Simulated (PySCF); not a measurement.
Cartesian coordinates (Å):
SMILES: O=C(N)C=O
```xyz
8

N      1.1210     0.3903    -0.2651
C      0.0786     0.1776     0.5633
O      0.0190     0.4594     1.7482
C     -1.1138    -0.4891    -0.1267
O     -1.1163    -0.7928    -1.2942
H      1.9634     0.8232     0.0764
H      1.0448     0.1094    -1.2311
H     -1.9698    -0.6642     0.5496
```
Charge 0, multiplicity 1.

**Question.** Give the S1 oscillator strength, HOMO and HOMO–LUMO gap at the level TPSSh-D3(BJ)/def2-TZVP run with PySCF.

**Answer.** 
- S1 oscillator strength: 0.000
- HOMO: -6.72 eV
- HOMO–LUMO gap: 3.85 eV
